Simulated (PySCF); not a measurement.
TDDFT excited states: C2H12Ge2OSi

Compound: C₂H₁₂Ge₂OSi.
Atom-mapped SMILES: `[CH3:1][C@@H:2]([GeH3:3])[GeH2:4][O:5][SiH3:6]` (hydrogens: H7, H8, H9 on C1; H10 on C2; H11, H12, H13 on Ge3; H14, H15 on Ge4; H16, H17, H18 on Si6)

Cartesian coordinates in Å at the PBE0-D3(BJ)/def2-SVP level; atoms count from 1:
```
atom  x, y, z in Å
C1    -1.7194   -1.8008    1.0388
C2    -0.8944   -0.8109    0.2133
Ge3   -1.8537    0.8777   -0.1179
Ge4    0.8277   -0.4439    1.0606
O5     1.5064    1.0274    0.3072
Si6    2.1184    1.4062   -1.1834
H7    -2.6811   -2.0328    0.5536
H8    -1.9509   -1.4034    2.0407
H9    -1.1928   -2.7592    1.1840
H10   -0.6733   -1.2359   -0.7809
H11   -3.3113    0.5409   -0.4987
H12   -1.8619    1.7406    1.1586
H13   -1.2019    1.6657   -1.2669
H14    0.6545   -0.0986    2.5495
H15    1.8354   -1.5999    0.8689
H16    1.4886    0.5627   -2.2521
H17    1.8388    2.8424   -1.4716
H18    3.5960    1.1781   -1.2272
```

Method used: TDDFT wB97X-D/def2-SVPD, vertical, gas phase, core orbitals frozen in the response in PySCF. Relativistic effects, spin–orbit coupling among them, are left out although an element past zinc is present.

**Question.** Predict the UV-vis stick spectrum at this level.

**Answer.** 

```
state  E (eV)  ν̃ (cm⁻¹)       f  |μ| (D)  main configurations (H = HOMO, L = LUMO)
   S1    6.87      55400  0.0014     0.23                     H→L (79%), H-2→L (8%)
   S2    7.33      59080  0.0006     0.14                  H-1→L (52%), H-2→L (34%)
   S3    7.44      59990   0.012     0.65     H→L+1 (50%), H→L+2 (18%), H-2→L (13%)
   S4    7.64      61620   0.023     0.88     H-2→L (27%), H→L+1 (22%), H-1→L (16%)
   S5    8.01      64640   0.310     3.20      H→L+3 (56%), H→L+2 (14%), H→L+1 (9%)
   S6    8.07      65070   0.012     0.64   H-1→L+1 (31%), H-3→L (15%), H-5→L (14%)
   S7    8.14      65660   0.087     1.67    H→L+2 (33%), H→L+3 (16%), H-2→L+1 (9%)
   S8    8.25      66570   0.036     1.07   H-1→L+1 (30%), H-5→L (13%), H-3→L (10%)
   S9    8.40      67730   0.060     1.38   H→L+4 (14%), H-2→L+1 (14%), H→L+5 (13%)
  S10    8.41      67840   0.011     0.60                  H-5→L (16%), H-6→L (12%)
```

Triplets (Tamm–Dancoff): T1 6.60 eV, H→L (74%), H-2→L (10%); T2 7.00 eV, H-1→L (43%), H-2→L (39%); T3 7.15 eV, H→L+2 (27%), H→L+1 (18%), H-1→L (12%); T4 7.39 eV, H→L+1 (36%), H-2→L (12%), H-1→L (10%).

The lowest singlet lies at 6.87 eV (181 nm, vacuum ultraviolet) and is very weak; its leading configuration is HOMO→LUMO (79%). The strongest level in the table is S5 at 8.01 eV (155 nm, f = 0.310). Löwdin shares by element: HOMO carbon 27% or more, germanium 24%, oxygen 15% (atoms not listed hold the other 34%); LUMO germanium 21% or more, silicon 17%, oxygen 11%, hydrogen 7% or more (atoms not listed hold the other 43%). Orbital energies (eV): HOMO-3 -11.01, HOMO-2 -10.47, HOMO-1 -10.37, HOMO -9.74, LUMO 1.52, LUMO+1 1.75, LUMO+2 2.16. Of the 10 states listed, 8 reach f = 0.01 and none stays under 0.0005. The listed states span 1.54 eV, and the widest gap between neighbours is 0.46 eV (S1 to S2). All these states lie below the vertical ionisation energy of 9.77 eV (ΔSCF). Only the lowest 10 singlets were computed, as vertical energies without vibronic structure.

One conformer stands for the species.

Without π bonds the low states are Rydberg-like; a valence basis with one diffuse set may place them up to an eV too high.

Cost: the TDDFT wB97X-D/def2-SVPD run behind this (18 atoms in its input) took 6.8 min of wall time on one thread of Arm Neoverse V2, with a peak memory of 1.4 GiB. The host was shared with other jobs.
